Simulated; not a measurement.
C2H7BClN, singlet: a relaxation.

Input (in.yaml):

```yaml
crystal:
  periodic: [false, false, false]
  atoms:
    - {symbol: B, position_ang: [0.440366, -0.034678, -1.196283]}
    - {symbol: Cl, position_ang: [2.581223, 0.491891, -1.018964]}
    - {symbol: N, position_ang: [-0.329092, -0.298460, -0.081401]}
    - {symbol: C, position_ang: [-0.759890, -1.213848, 0.935619]}
    - {symbol: C, position_ang: [-0.073714, 1.124449, 0.033145]}
    - {symbol: H, position_ang: [0.885963, 1.248475, -0.642736]}
    - {symbol: H, position_ang: [0.298980, -0.098488, -2.376093]}
    - {symbol: H, position_ang: [-0.076466, -1.221422, 1.791477]}
    - {symbol: H, position_ang: [-1.762861, -0.969923, 1.303177]}
    - {symbol: H, position_ang: [-0.796659, -2.224191, 0.520446]}
    - {symbol: H, position_ang: [0.518081, 1.417084, 0.904443]}
    - {symbol: H, position_ang: [-0.926032, 1.779113, -0.172829]}
basis:
  gaussian: {orbitals: def2-TZVP}
hamiltonian: {xc: pbe0, dispersion: d4}
relax: {f_tol: 0.005, max_steps: 200}
```

Launched with

```bash
dft run in.yaml --threads 8 --pin off --events-out ev --progress --plain --max-ram 19148MiB
```

The run's output:

```
Functional definition: PBE0
  name "PBE0"
  cite "Adamo & Barone, J. Chem. Phys. 110, 6158 (1999) doi:10.1063/1.478522"
  cite "Perdew, Burke & Ernzerhof, Phys. Rev. Lett. 77, 3865 (1996) doi:10.1103/PhysRevLett.77.3865"
  parent pbe
  parameter a = 0.25
  parameter kappa = 0.804
  parameter beta = 0.06672455060314922
  exchange = (1 - a)*pbe_x(kappa = kappa, mu = beta*pi^2/3) + a*exact_x
  correlation = pbe_c(beta = beta)
1260 factors; their error is unknown
mean field evaluation 1: about -16861.5940 eV, gradient 5.6e1 eV
mean field evaluation 2: about -16854.0886 eV, gradient 7.9e1 eV
mean field evaluation 4: about -16868.5665 eV, gradient 3.1e0 eV
mean field evaluation 8: about -16868.5879 eV, gradient 5.5e-2 eV
mean field evaluation 16: about -16868.6171 eV, gradient 1.4e-4 eV
mean field -16868.61712394 eV, -619.9102453456 hartree, gradient 2.3e-5 eV, S^2 0.000000; 0 other end points of the search recorded, 0 dependent functions left out
the calculation of the forces begins
reference -16868.61715702 eV, -619.9102465611 hartree; 24, 24 occupied and 179, 179 virtual orbitals, 1260 factors
relax step   1: F+E_penalty+E_count = -16868.81736253 eV  Δ(F+E_penalty+E_count) = +0.000e0 eV  max|allowed force component| = 1.064e0 eV/Å  Δτ_max = 0.0000 Å  (28 SCF iters, accepted)
relax step   2: F+E_penalty+E_count = -16869.17987074 eV  Δ(F+E_penalty+E_count) = -3.625e-1 eV  max|allowed force component| = 1.916e0 eV/Å  Δτ_max = 0.1953 Å  (31 SCF iters, accepted)
relax step   3: F+E_penalty+E_count = -16869.61001859 eV  Δ(F+E_penalty+E_count) = -4.301e-1 eV  max|allowed force component| = 1.812e0 eV/Å  Δτ_max = 0.1951 Å  (37 SCF iters, accepted)
relax step   4: F+E_penalty+E_count = -16870.00962468 eV  Δ(F+E_penalty+E_count) = -3.996e-1 eV  max|allowed force component| = 1.012e0 eV/Å  Δτ_max = 0.1954 Å  (37 SCF iters, accepted)
relax step   5: F+E_penalty+E_count = -16870.26732646 eV  Δ(F+E_penalty+E_count) = -2.577e-1 eV  max|allowed force component| = 9.512e-1 eV/Å  Δτ_max = 0.1965 Å  (32 SCF iters, accepted)
relax step   6: F+E_penalty+E_count = -16870.48608697 eV  Δ(F+E_penalty+E_count) = -2.188e-1 eV  max|allowed force component| = 6.958e-1 eV/Å  Δτ_max = 0.1953 Å  (30 SCF iters, accepted)
relax step   7: F+E_penalty+E_count = -16870.66745467 eV  Δ(F+E_penalty+E_count) = -1.814e-1 eV  max|allowed force component| = 8.915e-1 eV/Å  Δτ_max = 0.1955 Å  (32 SCF iters, accepted)
relax step   8: F+E_penalty+E_count = -16870.82423167 eV  Δ(F+E_penalty+E_count) = -1.568e-1 eV  max|allowed force component| = 7.006e-1 eV/Å  Δτ_max = 0.1959 Å  (32 SCF iters, accepted)
relax step   9: F+E_penalty+E_count = -16871.00749697 eV  Δ(F+E_penalty+E_count) = -1.833e-1 eV  max|allowed force component| = 4.794e-1 eV/Å  Δτ_max = 0.1950 Å  (30 SCF iters, accepted)
relax step  10: F+E_penalty+E_count = -16871.18986807 eV  Δ(F+E_penalty+E_count) = -1.824e-1 eV  max|allowed force component| = 4.243e-1 eV/Å  Δτ_max = 0.1954 Å  (29 SCF iters, accepted)
relax step  11: F+E_penalty+E_count = -16871.37147369 eV  Δ(F+E_penalty+E_count) = -1.816e-1 eV  max|allowed force component| = 4.556e-1 eV/Å  Δτ_max = 0.1953 Å  (29 SCF iters, accepted)
relax step  12: F+E_penalty+E_count = -16871.53784305 eV  Δ(F+E_penalty+E_count) = -1.664e-1 eV  max|allowed force component| = 4.340e-1 eV/Å  Δτ_max = 0.1952 Å  (29 SCF iters, accepted)
relax step  13: F+E_penalty+E_count = -16871.67431493 eV  Δ(F+E_penalty+E_count) = -1.365e-1 eV  max|allowed force component| = 4.634e-1 eV/Å  Δτ_max = 0.2000 Å  (29 SCF iters, accepted)
relax step  14: F+E_penalty+E_count = -16871.79410875 eV  Δ(F+E_penalty+E_count) = -1.198e-1 eV  max|allowed force component| = 2.388e-1 eV/Å  Δτ_max = 0.1997 Å  (29 SCF iters, accepted)
relax step  15: F+E_penalty+E_count = -16871.85801543 eV  Δ(F+E_penalty+E_count) = -6.391e-2 eV  max|allowed force component| = 2.212e-1 eV/Å  Δτ_max = 0.2000 Å  (29 SCF iters, accepted)
relax step  16: F+E_penalty+E_count = -16871.88912834 eV  Δ(F+E_penalty+E_count) = -3.111e-2 eV  max|allowed force component| = 4.018e-1 eV/Å  Δτ_max = 0.1933 Å  (29 SCF iters, accepted)
relax step  17: F+E_penalty+E_count = -16871.87581222 eV  Δ(F+E_penalty+E_count) = +1.332e-2 eV  max|allowed force component| = 6.419e-1 eV/Å  Δτ_max = 0.1614 Å  (29 SCF iters, rejected (line search))
relax step  18: F+E_penalty+E_count = -16871.90029010 eV  Δ(F+E_penalty+E_count) = -1.116e-2 eV  max|allowed force component| = 1.308e-1 eV/Å  Δτ_max = 0.0779 Å  (30 SCF iters, accepted)
relax step  19: F+E_penalty+E_count = -16871.90130224 eV  Δ(F+E_penalty+E_count) = -1.012e-3 eV  max|allowed force component| = 2.840e-1 eV/Å  Δτ_max = 0.0447 Å  (31 SCF iters, accepted)
relax step  20: F+E_penalty+E_count = -16871.90142829 eV  Δ(F+E_penalty+E_count) = -1.260e-4 eV  max|allowed force component| = 1.541e-1 eV/Å  Δτ_max = 0.0343 Å  (31 SCF iters, accepted)
relax step  21: F+E_penalty+E_count = -16871.90444001 eV  Δ(F+E_penalty+E_count) = -3.012e-3 eV  max|allowed force component| = 6.376e-3 eV/Å  Δτ_max = 0.0248 Å  (31 SCF iters, accepted)
relax step  22: F+E_penalty+E_count = -16871.90448605 eV  Δ(F+E_penalty+E_count) = -4.604e-5 eV  max|allowed force component| = 1.551e-2 eV/Å  Δτ_max = 0.0124 Å  (31 SCF iters, accepted)
relax step  23: F+E_penalty+E_count = -16871.90451682 eV  Δ(F+E_penalty+E_count) = -3.077e-5 eV  max|allowed force component| = 1.496e-3 eV/Å  Δτ_max = 0.0047 Å  (32 SCF iters, accepted)
Total energy: -16871.90454973 eV, -620.0310560148 hartree
Atom 0 at     0.895582    -0.304166    -1.222510 Å, force     0.000438    -0.000025    -0.000949 eV/Å
Atom 1 at     1.500546    -1.938628    -1.541793 Å, force    -0.000623     0.000207     0.000195 eV/Å
Atom 2 at     0.092408    -0.020412    -0.130468 Å, force    -0.001081     0.000300     0.001496 eV/Å
Atom 3 at    -0.347320    -0.974974     0.860306 Å, force     0.000031     0.000680    -0.000326 eV/Å
Atom 4 at    -0.389626     1.321330     0.111441 Å, force     0.000498     0.000018    -0.000495 eV/Å
Atom 5 at    -0.026350     1.993564    -0.664182 Å, force    -0.000243    -0.000009     0.000126 eV/Å
Atom 6 at     1.203832     0.557959    -1.985528 Å, force     0.000371    -0.000044    -0.000082 eV/Å
Atom 7 at     0.002874    -0.682682     1.856317 Å, force    -0.000269     0.000289     0.000363 eV/Å
Atom 8 at    -1.441463    -1.020397     0.889414 Å, force    -0.000179    -0.000259    -0.000258 eV/Å
Atom 9 at     0.039203    -1.964866     0.628745 Å, force     0.000727    -0.000636    -0.000109 eV/Å
Atom 10 at    -0.044675     1.687807     1.084772 Å, force     0.000052    -0.000206    -0.000094 eV/Å
Atom 11 at    -1.485112     1.345467     0.113489 Å, force     0.000278    -0.000315     0.000134 eV/Å
Dipole moment:    -0.329359     0.306157     0.380787 e Å

[the SCF lines of later steps are left out]
```

Hardware: 8 CPU threads of an Arm Neoverse V2, shared host. Wall time about 34 s.
